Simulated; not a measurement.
Reactions of H8N2O2Si2, SMILES `N[Si](N)(O)O[SiH3]`.

Calculated with an electronic-structure code (gas phase, PBE0-D4/def2-TZVP geometries, no zero-point term in ΔE). CCSD(T)/CBS is the MP2 limit (def2-TZVPP, def2-QZVPP) plus CCSD(T) − MP2 in def2-TZVPP, frozen cores. This one scheme is used for every species. def2 core potentials past Kr. For Br, Ga, Ge, In outer-core shells are correlated without core-valence functions, which leaves a few kJ/mol of doubt a bond. Scalar relativity is left out up to krypton. Each species was taken in one conformer, which may not be the lowest.

(1) Order these by ΔE at CCSD(T)/CBS, lowest first. (Best estimate.)
A. `N[Si](N)(O)O[SiH3]` + `COB(F)Br` → `N[Si](N)(O)Br` + `COB(F)O[SiH3]`
B. `N[Si](N)(O)O[SiH3]` + `[OH][In]([SH])[O][SiH3]` → `[SiH3][O][In]([SH])[O][SiH3]` + `N[Si](N)(O)O`
C. `N[Si](N)(O)O[SiH3]` + `N=C(F)[SiH3]` → `N[Si](N)(O)[SiH3]` + `N=C(F)O[SiH3]`
D. `N[Si](N)(O)O[SiH3]` + `CB(N)O` → `CB(N)O[SiH3]` + `N[Si](N)(O)O`
E. `N[Si](N)(O)O[SiH3]` + `C[CH2][GeH3]` → `[SiH3]C[CH2][GeH3]` + `N[Si](N)(O)O`
F. `N[Si](N)(O)O[SiH3]` + `[CH3][GaH][SiH3]` → `N[Si](O)([SiH3])O[SiH3]` + `[CH3][GaH][NH2]`
G. `N[Si](N)(O)O[SiH3]` + `[CH2]1[NH][GeH2]1` → `[SiH3][CH]1[NH][GeH2]1` + `N[Si](N)(O)O`
H. `N[Si](N)(O)O[SiH3]` + SiH₄ → `N[Si](N)(O)[SiH3]` + silanol

Largest T1 diagnostic: 0.016, for `[OH][In]([SH])[O][SiH3]`.

## Answers

(1) A (-30.6 kJ/mol), B (+4.6 kJ/mol), D (+16.0 kJ/mol), F (+40.7 kJ/mol), G (+99.6 kJ/mol), E (+114.1 kJ/mol), H (+150.1 kJ/mol), C (+175.9 kJ/mol).

Wall-clock times of runs on species here (5 to 15 atoms): PBE0-D4/def2-TZVPP single point (21 runs), 0.45 to 9.5 s each on 2 to 4 threads, plus one NVIDIA H100 GPU for 5 of the runs; PBE0-D4/def2-TZVP vibrational analysis (16 runs), 9 s to 3.4 min each on 2 to 4 threads. They ran on various AMD EPYC, Arm Neoverse and Intel Xeon processors (where recorded). Some hosts and some GPUs were shared with other jobs. The program was a development build.
